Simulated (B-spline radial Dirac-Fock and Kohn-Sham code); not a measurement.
## X-ray form factors of astatine in several charge states

Calculated with a radial B-spline solver, using configuration-average Dirac-Fock orbitals.

Configurations: At⁴⁴⁺ [Kr] 4d5; At⁴⁶⁺ [Kr] 4d3; At⁴⁷⁺ [Kr] 4d2; At⁴⁸⁺ [Kr] 4d1; At⁴⁹⁺ [Ar] 3d10 4s2 4p6; At⁵⁰⁺ [Ar] 3d10 4s2 4p5. The first column is f₀ of At⁴⁴⁺, the others are differences from it.

```csv
s (Å⁻¹),At⁴⁴⁺,Δ At⁴⁶⁺,Δ At⁴⁷⁺,Δ At⁴⁸⁺,Δ At⁴⁹⁺,Δ At⁵⁰⁺
0,41.000,-2.000,-3.000,-4.000,-5.000,-6.000
0.1,40.830,-1.977,-2.966,-3.956,-4.945,-5.935
0.2,40.326,-1.911,-2.867,-3.825,-4.784,-5.743
0.3,39.510,-1.804,-2.709,-3.616,-4.525,-5.436
0.4,38.415,-1.662,-2.499,-3.339,-4.183,-5.029
0.5,37.082,-1.494,-2.250,-3.010,-3.775,-4.543
0.7,33.908,-1.114,-1.683,-2.260,-2.845,-3.434
0.9,30.408,-0.732,-1.113,-1.503,-1.902,-2.304
1.1,26.959,-0.405,-0.621,-0.847,-1.082,-1.318
1.4,22.440,-0.080,-0.129,-0.185,-0.248,-0.305
```
